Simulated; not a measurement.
Values are calculated unless marked as measured or tabulated.
Sc2+, 19 electrons, occupied as [Ar] 3d1. Code: a radial shooting solver on a logarithmic mesh with Libxc functionals. Model: Dirac Kohn-Sham, LDA (Slater exchange, Perdew-Wang correlation), spin-unpolarised, spherical densities, point nucleus; open shells fill j = l - 1/2 first.

Normalised radial functions P(r) = r R(r) (large component), r in bohr:

```
   r/bohr * 3s1/2, o 3p1/2 (the largest magnitude, 1.05, reaches the edge; | marks zero, & curves that meet)
 0.005656                             o  *
 0.007247                             o  *
 0.009287                             o   *
   0.0119                             o    *
  0.01525                             |o    *
  0.01954                             |o     *
  0.02504                             |o     *
  0.03209                             | o     *
  0.04113                             |  o    *
   0.0527                             |   o  *
  0.06753                             |    *o
  0.08654                             | *     o
   0.1109                          *  |         o
   0.1421                     *       |           o
   0.1821                *            |            o
   0.2334              *              |           o
   0.2991                 *           |       o
   0.3832                         *   |o
   0.4911                    o        |      *
   0.6293           o                 |                  *
   0.8064     o                       |                          *
    1.033   o                         |                          *
    1.324       o                     |                    *
    1.697              o              |            *
    2.175                     o       |     *
    2.787                          o  | *
    3.571                            o*
    4.576                             &
    5.864                             &
```

3s1/2: eigenvalue -70.147 eV, 2 radial nodes at r = 0.0962, 0.425 bohr, <r> = 1.08 bohr, 90 % of the charge inside 1.61 bohr. 3p1/2: eigenvalue -49.305 eV, 1 radial node at r = 0.391 bohr, <r> = 1.16 bohr, 90 % of the charge inside 1.79 bohr.

The calculation behind this needed 0.08 s (wall time) on one thread (processor not recorded).
